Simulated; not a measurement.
Consider the ligand exchange at the Hf–O bond: `[SiH3][O][Hf]([Cl])([Cl])[Cl]` + `CCNC` → `CC[N](C)[Hf]([Cl])([Cl])[Cl]` + `O[SiH3]`.

Calculated with an electronic-structure code (gas phase, PBE0-D4/def2-TZVP geometries, no zero-point term in ΔE). CCSD(T)/CBS adds triple-zeta CCSD(T) − MP2 to the extrapolated MP2 energy (def2 sets, frozen cores). Functionals use def2-TZVPP. Elements past krypton have def2 core potentials. For Hf outer-core shells are correlated without core-valence functions, which leaves a few kJ/mol of doubt a bond. Each species was taken in one conformer, which may not be the lowest.

```json
{"species": "`[SiH3][O][Hf]([Cl])([Cl])[Cl]`", "r2SCAN energy (Eh)": "-1795.46880"}
{"species": "`CCNC`", "r2SCAN energy (Eh)": "-174.43433"}
{"species": "`CC[N](C)[Hf]([Cl])([Cl])[Cl]`", "r2SCAN energy (Eh)": "-1602.73976"}
{"species": "`O[SiH3]`", "r2SCAN energy (Eh)": "-367.13098"}
```

Q: Work out ΔE.

A: ΔE = (-1602.73976) + (-367.13098) − (-1795.46880) − (-174.43433) = 0.03239 Eh = +20.3 kcal/mol. CCSD(T)/CBS gives +19.0 kcal/mol.

Largest T1 diagnostic among the species: 0.014.

From BLYP to BHLYP (50 % exact exchange), in def2-TZVPP and without D4, ΔE moves by +1.1 kcal/mol. At CCSD(T), def2-SVP lies +2.0 kcal/mol from the extrapolated value and def2-TZVPP −0.3 kcal/mol.

Wall times of runs on species here (6 to 16 atoms): PBE0-D4/def2-TZVPP single point (4 runs), 1 to 9 s each on 2 to 4 threads, plus one NVIDIA H100 GPU for 2 of the runs; PBE0-D4/def2-TZVP vibrational analysis (4 runs), 22 s to 4.1 min each on 2 to 4 threads, plus one NVIDIA H100 GPU for 2 of the runs. The processor was AMD EPYC 7R13 (where recorded). Some hosts and some GPUs were shared, and the program was a development build.
